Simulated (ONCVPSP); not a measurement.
## How hard is this Ta (Z = 73) ONCV potential?

ONCVPSP 4.0.1 input, shortened (lines: element, Z, core and valence counts, functional; n l f; lmax; l rc ep ncon nbas qcut; lloc lpopt rc5 dvloc0; l nproj debl; icmod fcfact rcfact), LDA (Perdew-Wang 92), scalar-relativistic:

```
  Ta 73.00   11    3  -001012      upf
    1    0    2.00
    2    0    2.00
    2    1    6.00
    3    0    2.00
    3    1    6.00
    3    2   10.00
    4    0    2.00
    4    1    6.00
    4    2   10.00
    4    3   14.00
    5    0    2.00
    5    1    6.00
    5    2    3.00
    6    0    2.00
    2
    0    2.65    0.00    4    9    2.30
    1    1.90    0.00    5    9    7.50
    2    2.45    0.00    4    8    6.50
    4    3    1.30    6.00
    0    2    2.10
    1    2    1.40
    2    2    2.40
    3    1.50    1.15
```

In the p channel the program set the typed energies aside and used -1.454, 0.250 Ha.

Question: For each optimised wave give the share of its norm inside rc, the residual kinetic energy above qcut (Ha) and the cutoffs (Ha) for errors of 10, 1, 0.1 and 0.01 mHa per electron.

Answer:

| wave | norm inside rc | residual KE | 10 mHa | 1 mHa | 0.1 mHa | 0.01 mHa |
| --- | --- | --- | --- | --- | --- | --- |
| 6s | 0.322 | 1.8e-03 | 1.8 | 3.1 | 19.9 | 32.9 |
| s projector 2 | 0.154 | 2.0e-01 | 7.0 | 24.5 | 41.0 | 45.8 |
| 5p | 0.903 | 5.4e-06 | 8.2 | 18.6 | 23.3 | 27.1 |
| p projector 2 | 0.102 | 4.7e-06 | 7.2 | 17.2 | 22.9 | 26.9 |
| 5d | 0.664 | 6.3e-08 | 9.4 | 12.6 | 15.4 | 17.4 |
| d projector 2 | 0.260 | 3.1e-07 | 11.6 | 14.4 | 16.5 | 18.3 |

The occupied waves need 19 Ha and 23 Ha for 1 and 0.1 mHa. Note: no bound ghost flagged; GHOST(+) flagged for s at 29.3 eV. 1 of 4 tests not solved or not reliable.

Run time: the ONCVPSP run behind this took 4.4 s of wall time on one thread (processor not recorded).
